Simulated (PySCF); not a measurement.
The PySCF input:
```python
from pyscf import gto, scf, dft

mol = gto.Mole()
mol.atom = '''
    O     0.69941865   -0.35285691    0.01569218
    O    -0.55108711    0.39386625   -0.01870648
    H    -1.18665229   -0.32807469    0.02411448
'''
mol.basis = 'aug-pcseg-1'
mol.charge = -1
mol.verbose = 5
mol.build()

mf = dft.RKS(mol)
mf.xc = 'm062x'
mf = mf.density_fit(auxbasis='def2-universal-jkfit')
mf.kernel()
mf.analyze()
```

### Question
What does this run give for the total energy, nuclear repulsion energy, number of basis functions, HOMO energy, HOMO-LUMO gap?

### Answer

```yaml
total_energy: -150.858710 Ha
nuclear_repulsion_energy: 29.8876 Eh
number_of_basis_functions: 55
HOMO energy: -0.14 eV
HOMO-LUMO gap: 4.04 eV
```
